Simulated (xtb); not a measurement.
xtb input (GFN1-xTB):

```bash
xtb mol.xyz --gfn 1 --sp --chrg 1 --uhf 0
```
mol.xyz:
```
10

N      0.22388846     1.42392466    -0.20708888
B      0.13940927     0.07031452     0.05861111
N      0.95879465    -0.82283001     0.72225807
O     -1.12311709    -0.58582063    -0.50193304
H     -0.55562832     2.03142566    -0.40170152
H      1.08701515     1.92930022    -0.07916388
H      0.97303886    -1.81855602     0.56974929
H      1.71913899    -0.50629421     1.30374902
H     -1.62810439    -0.20717662    -1.23923035
H     -1.58635164    -1.30136926    -0.03717808
```

Output:

```
           -------------------------------------------------
          |                Calculation Setup                |
           -------------------------------------------------

           -------------------------------------------------
          |                 G F N 1 - x T B                 |
           -------------------------------------------------

        Reference                      10.1021/acs.jctc.7b00118
      * Hamiltonian:
        H0-scaling (s, p, d)           1.850000    2.250000    2.000000
        zeta-weighting                 0.000000
      * Dispersion:
        s8                             2.400000
        a1                             0.630000
        a2                             5.000000
        s9                             0.000000
      * Repulsion:
        kExp                           1.500000
        rExp                           1.000000
      * Coulomb:
        alpha                          2.000000
        third order                    atomic
        anisotropic                    false
      * Halogen bond correction:
        rad-scale                      1.300000
        damping                        0.440000

          ...................................................
          :                      SETUP                      :
          :.................................................:
          :  # basis functions                  28          :
          :  # atomic orbitals                  28          :
          :  # shells                           20          :
          :  # electrons                        24          :
          :  # halogen bonds                     0          :
          :  max. iterations                   250          :
          :  Hamiltonian                  GFN1-xTB          :
          :  restarted?                      false          :
          :  GBSA solvation                  false          :
          :  PC potential                    false          :
          :  electronic temp.          300.0000000     K    :
          :  accuracy                    1.0000000          :
          :  -> integral cutoff          0.2500000E+02      :
          :  -> integral neglect         0.1000000E-07      :
          :  -> SCF convergence          0.1000000E-05 Eh   :
          :  -> wf. convergence          0.2000000E-04 e    :
          :  Broyden damping             0.4000000          :
          :  net charge                          1          :
          :  unpaired electrons                  0          :
          ...................................................

 iter      E             dE          RMSdq      gap      omega  full diag
   1    -15.5088040 -0.155088E+02  0.697E+00    6.95       0.0  T
   2    -15.5536292 -0.448252E-01  0.404E+00    6.02       1.0  T
   3    -15.5541731 -0.543886E-03  0.939E-01    5.52       1.0  T
   4    -15.5541693  0.380646E-05  0.703E-02    5.41       1.0  T
   5    -15.5541796 -0.103704E-04  0.746E-03    5.47       4.2  T
   6    -15.5541800 -0.341203E-06  0.231E-03    5.48      13.7  T
   7    -15.5541800 -0.250794E-07  0.948E-04    5.48      33.4  T
   8    -15.5541800 -0.751764E-08  0.430E-04    5.48      73.6  T
   9    -15.5541800 -0.173732E-08  0.575E-05    5.48     550.4  T
  10    -15.5541800 -0.276756E-10  0.155E-06    5.48   20458.6  T

   *** convergence criteria satisfied after 10 iterations ***

         #    Occupation            Energy/Eh            Energy/eV
      -------------------------------------------------------------
         1        2.0000           -1.0628904             -28.9227
       ...           ...                  ...                  ...
         6        2.0000           -0.8202866             -22.3211
         7        2.0000           -0.7654054             -20.8277
         8        2.0000           -0.7334477             -19.9581
         9        2.0000           -0.7289645             -19.8361
        10        2.0000           -0.7106110             -19.3367
        11        2.0000           -0.6454643             -17.5640
        12        2.0000           -0.5999600             -16.3257 (HOMO)
        13                         -0.3986119             -10.8468 (LUMO)
        14                         -0.3647239              -9.9246
        15                         -0.3076099              -8.3705
        16                         -0.2885817              -7.8527
        17                         -0.2778276              -7.5601
       ...                                ...                  ...
        28                          0.6207617              16.8918
      -------------------------------------------------------------
                  HL-Gap            0.2013481 Eh            5.4790 eV
             Fermi-level           -0.4992860 Eh          -13.5863 eV

 SCC (total)                   0 d,  0 h,  0 min,  0.007 sec
 SCC setup                      ...        0 min,  0.000 sec (  1.258%)
 Dispersion                     ...        0 min,  0.000 sec (  0.604%)
 classical contributions        ...        0 min,  0.000 sec (  0.238%)
 integral evaluation            ...        0 min,  0.002 sec ( 25.162%)
 iterations                     ...        0 min,  0.002 sec ( 23.708%)
 molecular gradient             ...        0 min,  0.003 sec ( 47.316%)
 printout                       ...        0 min,  0.000 sec (  1.619%)

         :::::::::::::::::::::::::::::::::::::::::::::::::::::
         ::                     SUMMARY                     ::
         :::::::::::::::::::::::::::::::::::::::::::::::::::::
         :: total energy             -15.384570358565 Eh    ::
         :: gradient norm              0.017816745280 Eh/a0 ::
         :: HOMO-LUMO gap              5.478960687086 eV    ::
         ::.................................................::
         :: SCC energy               -15.554180012438 Eh    ::
         :: -> electrostatic           0.149597900487 Eh    ::
         :: repulsion energy           0.171969642578 Eh    ::
         :: dispersion energy         -0.002359988706 Eh    ::
         :: halogen bond corr.         0.000000000000 Eh    ::
         :: add. restraining           0.000000000000 Eh    ::
         :: total charge               1.000000000000 e     ::
         :::::::::::::::::::::::::::::::::::::::::::::::::::::

           -------------------------------------------------
          |                Property Printout                |
           -------------------------------------------------

    * Orbital Energies and Occupations

         #    Occupation            Energy/Eh            Energy/eV
      -------------------------------------------------------------
         1        2.0000           -1.0628904             -28.9227
         2        2.0000           -0.9461681             -25.7465
         3        2.0000           -0.9425572             -25.6483
         4        2.0000           -0.9052176             -24.6322
         5        2.0000           -0.8911790             -24.2502
         6        2.0000           -0.8202866             -22.3211
         7        2.0000           -0.7654054             -20.8277
         8        2.0000           -0.7334477             -19.9581
         9        2.0000           -0.7289645             -19.8361
        10        2.0000           -0.7106110             -19.3367
        11        2.0000           -0.6454643             -17.5640
        12        2.0000           -0.5999600             -16.3257 (HOMO)
        13                         -0.3986119             -10.8468 (LUMO)
        14                         -0.3647239              -9.9246
        15                         -0.3076099              -8.3705
        16                         -0.2885817              -7.8527
Note: The following floating-point exceptions are signalling: IEEE_DENORMAL
normal termination of xtb
        17                         -0.2778276              -7.5601
        18                         -0.2321958              -6.3184
        19                         -0.2136663              -5.8142
        20                         -0.1140221              -3.1027
        21                          0.0206941               0.5631
        22                          0.0736118               2.0031
        23                          0.1206988               3.2844
       ...                                ...                  ...
        28                          0.6207617              16.8918
      -------------------------------------------------------------
                  HL-Gap            0.2013481 Eh            5.4790 eV
             Fermi-level           -0.4992860 Eh          -13.5863 eV

  Mulliken/CM5 charges         n(s)   n(p)   n(d)
     1N    -0.48230 -0.86611   1.426  4.056  0.000
     2B     0.56278  0.49767   0.792  1.645  0.000
     3N    -0.48078 -0.86443   1.426  4.055  0.000
     4O    -0.49228 -0.79853   1.677  4.815  0.000
     5H     0.24571  0.44319   0.754  0.000  0.000
     6H     0.25811  0.45555   0.742  0.000  0.000
     7H     0.24778  0.44542   0.752  0.000  0.000
     8H     0.25731  0.45478   0.743  0.000  0.000
     9H     0.44157  0.61605   0.558  0.000  0.000
    10H     0.44210  0.61640   0.558  0.000  0.000

Wiberg/Mayer (AO) data.
largest (>0.10) Wiberg bond orders for each atom

 ---------------------------------------------------------------------------
     #   Z sym  total        # sym  WBO       # sym  WBO       # sym  WBO
 ---------------------------------------------------------------------------
     1   7 N    3.234 --     2 B    1.300     5 H    0.912     6 H    0.907
     2   5 B    3.290 --     3 N    1.302     1 N    1.300     4 O    0.624
     3   7 N    3.236 --     2 B    1.302     7 H    0.911     8 H    0.907
     4   8 O    2.236 --     9 H    0.784    10 H    0.783     2 B    0.624
     5   1 H    0.939 --     1 N    0.912
     6   1 H    0.933 --     1 N    0.907
     7   1 H    0.938 --     3 N    0.911
     8   1 H    0.933 --     3 N    0.907
     9   1 H    0.810 --     4 O    0.784
    10   1 H    0.810 --     4 O    0.783
 ---------------------------------------------------------------------------

Topologies differ in total number of bonds
Writing topology from bond orders to xtbtopo.mol

 dipole moment from electron density (au)
     X       Y       Z
  -1.2821  -0.5036  -0.4172  total (Debye):    3.658

           -------------------------------------------------
          | TOTAL ENERGY              -15.384570358565 Eh   |
          | GRADIENT NORM               0.017816745280 Eh/α |
          | HOMO-LUMO GAP               5.478960687086 eV   |
           -------------------------------------------------

------------------------------------------------------------------------
------------------------------------------------------------------------
 total:
 SCF:
```
